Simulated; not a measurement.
Consider the redistribution: `O[SiH2]C[SiH](O)F` + `NB1C=N1` → `O[SiH](F)C[SiH3]` + `NB1N=C1O`.

Calculated with an electronic-structure code (gas phase, PBE0-D4/def2-TZVP geometries, no zero-point term in ΔE). CCSD(T)/CBS adds triple-zeta CCSD(T) − MP2 to the extrapolated MP2 energy (def2 sets, frozen cores). DFT in def2-TZVPP. B3LYP here is the variant with VWN-RPA as its local correlation; programs differ in this. Each species was taken in one conformer, which may not be the lowest.

| level | ΔE (kJ/mol) |
| --- | --- |
| r2SCAN-D4 | 110.1 |
| B3LYP-D4 | 114.8 |
| ωB97X-V | 113.6 |
| ωB97M-V | 118.2 |
| B2PLYP | 116.4 |
| r2SCAN | 109.3 |
| PBE0 | 102.8 |
| HF/def2-TZVPP | 120.9 |

What does CCSD(T)/CBS give? (Estimate.)

The program gave: +124.7 kJ/mol. The listed levels differ from it by -14.6, -9.9, -11.1, -6.5, -8.3, -15.4, -21.9, -3.8 kJ/mol.

Largest T1 diagnostic among the species: 0.013.

From PBE to PBE0 (25 % exact exchange), in def2-TZVPP and without D4, ΔE moves by +8.3 kJ/mol. The D4 term adds +4.9 kJ/mol with B3LYP and +2.6 kJ/mol with PBE0; it sums over pairs of atoms, weighted by their polarisabilities, and B3LYP, whose exchange is more repulsive, gets the larger term.

CCSD(T)/CBS has its own doubt, a few kJ/mol and more with outer-core shells, so smaller differences from it don't rank the levels.

Wall times of runs on species here (7 to 13 atoms): B3LYP-D4/def2-TZVPP single point (4 runs), 2.3 to 9 s each on 2 to 4 threads, plus one NVIDIA H100 GPU for one of the runs; PBE0-D4/def2-TZVP vibrational analysis (2 runs), 56 s to 1.9 min each on 2 threads. They ran on AMD EPYC 7R13 or Arm Neoverse V1. The hosts and some GPUs were shared, so the times are rough. The program was a development build.
